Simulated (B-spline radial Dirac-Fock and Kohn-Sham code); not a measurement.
# Elastic scattering of 3 keV electrons by the Mc atom

The computed values come from a radial finite-basis atomic code: relativistic (Dirac) partial waves in the static field of the Dirac-Fock atom with Furness-McCarthy exchange, without polarisation or absorption potentials.

```
θ (°)  dσ/dΩ (Å²/sr)  Sherman function
    0           99.9             0.000
    1           89.6             0.000
    2           67.0             0.000
    3           45.0             0.000
    5           18.7             0.000
    7           8.16            -0.001
   10           2.88            -0.004
   15          0.905            -0.009
   20          0.425             0.003
   25          0.240             0.033
   30          0.150             0.059
   40         0.0666            -0.007
   50         0.0362            -0.192
   60         0.0293            -0.079
   70         0.0254             0.204
   80         0.0154             0.407
   90        0.00555             0.146
  100        0.00761            -0.602
  110         0.0204            -0.234
  120         0.0271            -0.028
  130         0.0164             0.152
  140        0.00147             0.870
  150         0.0119            -0.277
  160         0.0601            -0.113
  170          0.120            -0.046
  180          0.148             0.000
```

Q: What integrated cross sections go with this distribution?

A: The total elastic cross section is 2.25 Å², the first transport cross section 0.310 Å² and the second, weighted with (3/2) sin²θ, 0.331 Å². The mean deflection is ⟨1 − cos θ⟩ = 0.138, and 5.6 % of the collisions scatter beyond 90°.

On this grid of angles the cross section has minima near 90°, 140°.

Phase shifts modulo π (rad) for κ = −1 to −5: -0.866, -0.232, 0.968, -0.812, 0.836.
